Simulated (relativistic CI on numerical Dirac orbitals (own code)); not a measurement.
Electric-dipole lines of Md³³⁺

Calculated at this level of theory: Dirac-Coulomb-Breit CI, orbitals from a KLI potential per configuration, model QED (radiative potential, 1s self-energy scaled to tabulated hydrogen-like ionisation energies), unscaled Slater integrals (own radial code, finite nucleus).

Configuration list (outside the closed core [Kr] 4d10): 4f14 5s2 5p6, 4f14 5s2 5p5 5d, 4f14 5s 5p6 5d, 4f14 5s2 5p5 5f, 4f14 5s2 5p5 5g, 4f14 5s 5p6 5f, 4f14 5s2 5p5 6s, 4f14 5s 5p6 5g, 4f14 5s2 5p5 6p, 4f13 5s2 5p6 5d, 4f14 5s 5p6 6s, 4f14 5s2 5p5 6d, 4f14 5s 5p6 6p, 4f14 5s2 5p5 6f, 4f14 5p6 5d 5f, 4f14 5s2 5p5 7s, 4f14 5p6 5d2, 4f14 5p5 5d3, 4f14 5p5 5d2 5f, 4f14 5p5 5d2 5g, 4f14 5p5 5d2 6s, 4f14 5p6 5f2, 4f14 5p5 5d 5f2, 4f14 5p5 5f3, 4f14 5p5 5f2 5g, 4f14 5p5 5f2 6s, 4f14 5p6 5g2, 4f14 5p5 5d 5g2, 4f14 5p5 5f 5g2, 4f14 5p5 5g3, 4f14 5p5 5g2 6s. Double excitations out of closed p, d and f shells are left out; levels of such configurations are missing from the list, as are those of other unlisted configurations, and high levels can miss mixing partners. These lack a partner that the ground configuration has and come out too high: 4f14 5s2 5p5 6p, 4f13 5s2 5p6 5d, 4f14 5s2 5p5 6d, 4f14 5s2 5p5 6f, 4f14 5s2 5p5 7s.

```
λ vac (nm)                       Lower                       Upper   A (s⁻¹)        gf  Branching (%)
    4.5131   4f14 5s2 5p5 5d 3F°_3 [4]   4f14 5s2 5p5 6p 3D_2 [29]  1.21e+12  1.85e+00           70.7
    4.6043       4f14 5s2 5p6 1S_0 [1]  4f14 5s2 5p5 5d 1P°_1 [11]  3.96e+12  3.78e+00          100.0
    5.4500   4f14 5s2 5p5 5d 1D°_2 [7]    4f14 5s 5p6 5d 1D_2 [27]  1.00e+12  2.24e+00           40.1
    5.4862   4f14 5s2 5p5 5d 3P°_1 [3]    4f14 5s 5p6 5d 3D_1 [22]  1.43e+12  1.93e+00           42.6
    5.5059   4f14 5s2 5p5 5d 3F°_3 [4]    4f14 5s 5p6 5d 3D_2 [23]  1.50e+12  3.40e+00           55.5
    5.5320   4f14 5s2 5p5 5d 3F°_4 [6]    4f14 5s 5p6 5d 3D_3 [26]  1.38e+12  4.42e+00           53.9
    5.5361   4f14 5s2 5p5 5f 3G_5 [18]   4f14 5s 5p6 5f 3F°_4 [60]  1.23e+12  5.09e+00           39.9
    5.5422   4f14 5s2 5p5 5f 3G_4 [16]   4f14 5s 5p6 5f 3F°_3 [58]  1.36e+12  4.39e+00           39.3
    5.6812   4f14 5s2 5p5 5d 3D°_3 [8]    4f14 5s 5p6 5d 3D_3 [26]  7.20e+11  2.44e+00           28.2
    6.4903  4f14 5s2 5p5 5d 3F°_2 [10]   4f14 5s2 5p5 5f 3G_3 [30]  1.10e+12  4.85e+00           95.0
    6.5132   4f14 5s2 5p5 5d 3D°_2 [5]   4f14 5s2 5p5 5f 3F_3 [17]  8.37e+11  3.73e+00           74.2
    6.5402   4f14 5s2 5p5 5d 3F°_3 [4]   4f14 5s2 5p5 5f 3G_4 [16]  1.08e+12  6.23e+00           94.4
    6.5695   4f14 5s2 5p5 5d 3P°_1 [3]   4f14 5s2 5p5 5f 3D_2 [15]  5.03e+11  1.63e+00           66.5
    6.5915    4f14 5s 5p6 5d 3D_2 [23]   4f14 5s 5p6 5f 3F°_3 [58]  1.17e+12  5.32e+00           33.7
    6.8078  4f14 5s2 5p5 5d 1P°_1 [11]   4f14 5s2 5p5 5f 3F_2 [31]  9.31e+11  3.23e+00           77.5
    7.0794  4f14 5s2 5p5 5d 3P°_2 [12]   4f14 5s2 5p5 5f 3D_3 [32]  1.03e+12  5.41e+00           88.7
    7.1232   4f14 5s2 5p5 5d 3F°_4 [6]   4f14 5s2 5p5 5f 3G_5 [18]  9.27e+11  7.75e+00          100.0
    7.1300    4f14 5s 5p6 5d 3D_3 [26]   4f14 5s 5p6 5f 3F°_4 [60]  9.55e+11  6.55e+00           30.9
    7.1408   4f14 5s2 5p5 5d 1D°_2 [7]   4f14 5s2 5p5 5f 1F_3 [19]  7.04e+11  3.77e+00           84.1
    7.1435  4f14 5s2 5p5 5d 3F°_3 [13]   4f14 5s2 5p5 5f 3G_4 [33]  9.25e+11  6.37e+00           99.8
    7.1619   4f14 5s2 5p5 5d 3D°_3 [8]   4f14 5s2 5p5 5f 3F_4 [20]  8.49e+11  5.87e+00           88.5
    7.2054    4f14 5s 5p6 5d 1D_2 [27]   4f14 5s 5p6 5f 1F°_3 [63]  9.76e+11  5.32e+00           29.9
    7.3234       4f14 5s2 5p6 1S_0 [1]   4f14 5s2 5p5 5d 1P°_1 [9]  1.33e+12  3.20e+00          100.0
    7.6674   4f14 5s2 5p5 5f 3G_3 [30]  4f14 5s2 5p5 5g 3H°_4 [86]  7.45e+11  5.91e+00           96.6
    7.7090   4f14 5s2 5p5 5f 3G_4 [16]  4f14 5s2 5p5 5g 3H°_5 [41]  7.38e+11  7.23e+00           95.9
    7.9215   4f14 5s2 5p5 5f 3G_5 [18]  4f14 5s2 5p5 5g 3H°_6 [40]  7.10e+11  8.68e+00           99.9
    7.9217   4f14 5s2 5p5 5f 3D_3 [32]  4f14 5s2 5p5 5g 3F°_4 [88]  8.02e+11  6.79e+00           90.1
    7.9248   4f14 5s2 5p5 5f 3G_4 [33]  4f14 5s2 5p5 5g 3H°_5 [87]  7.08e+11  7.34e+00           99.7
    7.9397   4f14 5s2 5p5 5f 3F_4 [20]  4f14 5s2 5p5 5g 3G°_5 [44]  6.80e+11  7.07e+00           92.5
    15.132  4f14 5s2 5p5 6d 3F°_4 [53]   4f14 5s2 5p5 6f 3G_5 [94]  2.74e+11  1.03e+01           32.9
```

Terms are leading LS components. Brackets give the number of a level in order of energy, since labels repeat. The list gives strong lines, with weight on those to low levels, without lines whose two gauges differ by over a factor of 2.5, among the lowest 400 of 5926 levels, so that lines to higher ones, which can be the strongest, are missing. Levels whose partners in the same complex of configurations lie outside the list can be far off, and so can their lines. Rates are taken at the computed energies, electric ones in the length gauge.

At this charge energies of transitions that change n are usually good to better than 1 %, and those within a shell (Δn = 0) to a few per cent.

LS names give the leading component of a level, which can be under half, so a name can repeat, a term be missing and a line seem to break the LS rules.

Timing: the run behind this took 13 s on one thread of Intel Xeon Platinum 8259CL (Skylake/Cascade Lake). The host was shared, so the time is rough.
